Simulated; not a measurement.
Reactions of C2H6ClNOSi (`NC(=O)[SiH2]CCl`).

Gas-phase electronic energies from the program, PBE0-D4/def2-TZVP geometries. CCSD(T)/CBS is the MP2 limit (def2-TZVPP, def2-QZVPP) plus CCSD(T) − MP2 in def2-TZVPP, frozen cores. This one scheme is used for every species. Triplets are unrestricted, without spin–orbit coupling. Elements past krypton have def2 core potentials. For Te outer-core shells are correlated without core-valence functions, which leaves a few kJ/mol of doubt a bond. One conformer a species, not always the lowest.

(1) Order these by ΔE at CCSD(T)/CBS, lowest first. (An estimate is asked.)
A. `NC(=O)[SiH2]CCl` → `NC(=O)CCl` + `[SiH2]`
B. `NC(=O)[SiH2]CCl` + CH₄ → `C[SiH2]C(N)=O` + `CCl`
C. `NC(=O)[SiH2]CCl` + H₂O → `O[SiH2]CCl` + `NC=O`
D. `NC(=O)[SiH2]CCl` + PH₃ → `P[SiH2]CCl` + `NC=O`
E. `NC(=O)[SiH2]CCl` → `[CH2]` (triplet) + `NC(=O)[SiH2]Cl`
F. `NC(=O)[SiH2]CCl` + `[SiH3][TeH]` → `[SiH3][Te]CCl` + `NC(=O)[SiH3]`

Largest T1 diagnostic: 0.016, for `NC(=O)[SiH3]`.

Results:

(1) C (-106.2 kJ/mol), D (-36.0 kJ/mol), B (-3.5 kJ/mol), F (+39.3 kJ/mol), A (+228.4 kJ/mol), E (+301.5 kJ/mol).

Wall-clock times of runs on species here: PBE0-D4/def2-TZVP vibrational analysis (14 runs), 0.8 s to 3.4 min each. They ran on 2 to 4 threads of various AMD EPYC and Arm Neoverse processors (where recorded). Some shared hosts; development build.
